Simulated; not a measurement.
`C[NH][AlH][OH]`. The species carries charge 0 and has multiplicity 1.

Cartesian coordinates in Å:
```
C -0.305 -1.063 0.897
N 0.596 -0.548 -0.110
Al 0.534 0.971 -1.013
O -0.707 2.102 -0.778
H 0.193 -1.229 1.860
H -1.115 -0.352 1.076
H -0.772 -2.009 0.598
H 1.359 -1.183 -0.294
H 1.654 1.301 -2.067
H -1.437 2.010 -0.170
```

**Question.** What are the harmonic wavenumbers in cm⁻¹ at PBE0-D4/def2-TZVP (finite differences of forces, unscaled)? (Best estimate.)

**Answer.** The program gave: 127, 134, 165, 304, 338, 475, 525, 587, 622, 725, 879, 1082, 1140, 1162, 1400, 1459, 1483, 1515, 1974, 3006, 3050, 3097, 3602, 3977.

**Question.** Is this a minimum?

**Answer.** Yes, all 24 modes are real.

**Question.** Give the ideal-gas thermochemistry at 298.15 K and 1 bar (rigid rotor, harmonic oscillator; point group Cs, symmetry number 1).

**Answer.** Zero-point energy 196.4 kJ/mol; H(298) − E = 216.2 kJ/mol; entropy 326.9 J/(mol·K), of which translation 162.7, rotation 106.3, vibration 58.0; G(298) − E = 118.7 kJ/mol.

**Question.** And at 400, 500, 600, 800 and 1000 K?

**Answer.** 
| T (K) | H − E (kJ/mol) | S (J/mol/K) | G − E (kJ/mol) |
| --- | --- | --- | --- |
| 400 | 227.3 | 358.9 | 83.8 |
| 500 | 239.9 | 386.9 | 46.4 |
| 600 | 253.8 | 412.2 | 6.5 |
| 800 | 284.7 | 456.5 | -80.5 |
| 1000 | 318.7 | 494.4 | -175.7 |

Wall-clock times of runs on this molecule (10 atoms): PBE0-D4/def2-TZVP relaxation, 22 s; PBE0-D4/def2-TZVP vibrational analysis, 2.1 min. They ran on 2 threads of Arm Neoverse V2. The hosts were shared, and the program was a development build.
